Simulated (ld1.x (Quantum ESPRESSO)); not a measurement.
## Scattering properties, ultrasoft potential for zirconium (Zr)

zirconium (Zr), ultrasoft, made with ld1.x (Quantum ESPRESSO) 7.5 (LDA (PZ), fully relativistic). Core [Ar] 3d10, reference 4s2 4p6 4d2 5s1 5p0 (charge +1). Waves: 4s (bound): rcut 1.55, rcutus 1.85 bohr; 5s (bound): rcut 1.55, rcutus 1.85 bohr; 4p (bound): rcut 1.90, rcutus 2.30 bohr; 5p (bound, empty): rcut 1.90, rcutus 2.30 bohr; 4d (bound): rcut 2.00, rcutus 2.65 bohr; 4d channel at -0.25 Ry: rcut 2.00, rcutus 2.65 bohr. Local part: all-electron potential smoothed inside 1.40 bohr (lloc = -1). Core correction: a·sin(br)/r model core inside 1.40 bohr. Augmentation charge: built from norm-conserving waves at rcut, not smoothed further.

Open shells are filled in proportion to 2j + 1 (rel_dist='average').

The phase is arctan(r·u′/u) with u = r·R(r), unwrapped; energies in Ry, scanned from -7 to 5 Ry. A pole is an energy at which the radial function vanishes at the test radius. The pseudo phase is shifted by a multiple of π to meet the all-electron one at the reference energy, and phase errors are pseudo minus all-electron; the curves can meet again beyond the range given. Levels narrower than the energy grid can be missing from the lists of poles.

```csv
channel,radius (bohr),reference energy (Ry),"poles, all-electron","poles, pseudo",unbroken range about the reference energy with phases within 0.05 rad,phase error 1 Ry above the reference energy (rad)
s,2.91,-0.75,"-4.47, 1.51","-4.53, -4.38, 2.34",not even at the reference energy,+0.244
p1/2,2.91,-0.48,"-2.90, 2.48","-4.58, -2.95, 0.65",not even at the reference energy,-0.234
p3/2,2.91,-0.47,"-2.76, 2.61","-5.28, -2.81, 0.29",not even at the reference energy,-1.125
d3/2,2.91,-0.76,"-0.30, 4.54",-0.35,not even at the reference energy,-0.011
d5/2,2.91,-0.74,"-0.28, 4.57","-0.33, 1.27",not even at the reference energy,-0.012
```

A Bessel basis up to 400 Ry misses an occupied level by 1.05 Ry, so cutoffs and ghosts were not judged. Its overlap operator is not positive definite in a basis up to 400 Ry (lowest eigenvalue p1/2 -0.36, p3/2 -0.31), so the file is unfit for use: the generalised eigenproblem breaks down once the basis is large enough, and its test numbers describe a broken file. The potential misses its own reference levels by up to 1.0 eV.

Phases in the d3/2 channel:

| E (Ry) | all-electron | pseudo |
| --- | --- | --- |
| -7.00 | 1.434 | 1.434 |
| -6.48 | 1.428 | 1.428 |
| -5.96 | 1.421 | 1.421 |
| -5.44 | 1.413 | 1.413 |
| -4.92 | 1.404 | 1.403 |
| -4.40 | 1.393 | 1.392 |
| -3.88 | 1.378 | 1.377 |
| -3.36 | 1.359 | 1.358 |
| -2.84 | 1.333 | 1.331 |
| -2.32 | 1.293 | 1.290 |
| -1.80 | 1.217 | 1.210 |
| -1.28 | 0.984 | 0.949 |
| -0.76 | -0.942 | -1.071 |
| -0.24 | -1.601 | -1.619 |
| 0.28 | -1.762 | -1.773 |
| 0.80 | -1.919 | -1.929 |
| 1.32 | -2.254 | -2.258 |
| 1.84 | -3.395 | -3.321 |
| 2.36 | -4.256 | -4.202 |
| 2.88 | -4.495 | -4.459 |
| 3.40 | -4.599 | -4.568 |
| 3.92 | -4.661 | -4.630 |
| 4.44 | -4.705 | -4.672 |
| 4.96 | -4.743 | -4.704 |

Time and hardware: the calculation behind this took 1.9 s of wall time on one thread (processor not recorded).
